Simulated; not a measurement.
Reactions of `C#CCOC(=O)C=C`.

Computed with an electronic-structure code on PBE0-D4/def2-TZVP structures; ΔE is electronic, products minus reactants. CCSD(T)/CBS adds triple-zeta CCSD(T) − MP2 to the extrapolated MP2 energy (def2 sets, frozen cores). This one scheme is used for every species. DFT in def2-TZVPP. For Se outer-core shells are correlated without core-valence functions, which leaves a few kJ/mol of doubt a bond. Scalar relativity is left out up to krypton. Each species was taken in one conformer, which may not be the lowest.

```tsv
reaction	B2PLYP (kJ/mol)
`C#CCOC(=O)C=C` + CH₃OH → `C=COC` + `C#CCOC=O`	34
`C#CCOC(=O)C=C` + H₂Se → `C#CC[SeH]` + `C=CC(=O)O`	-36
`C#CCOC(=O)C=C` + `CCC` → `C=CC(=O)OCCCC` + `C#C`	9
`C#CCOC(=O)C=C` + `FBF` → `C#CB(F)F` + `C=CC(=O)OC`	-68
`C#CCOC(=O)C=C` + `COC(=O)O` → `C#CCOC(=O)OC` + `C=CC(=O)O`	3
`C#CCOC(=O)C=C` + HCl → `C=CC(=O)Cl` + `C#CCO`	45
`C#CCOC(=O)C=C` + NH₃ → `C=CC(N)=O` + `C#CCO`	4
`C#CCOC(=O)C=C` + `CCO` → `C#COCC` + `C=CC(=O)OC`	45
`C#CCOC(=O)C=C` + `N=C[SeH]` → `C=C[Se]C=N` + `C#CCOC=O`	30
```

Q: Give the CCSD(T)/CBS values in the same order. (Best estimate.)

A: The calculation gave: 40, -37, -1, -66, 3, 49, 9, 53, 31 kJ/mol.

Largest T1 diagnostic: 0.015, for `C#CCOC=O`.

Wall-clock times of runs on species here: PBE0-D4/def2-TZVP vibrational analysis (18 runs), 1.5 s to 2.8 min each. They ran on 2 to 4 threads of various AMD EPYC and Arm Neoverse processors (where recorded). Some shared hosts; development build.
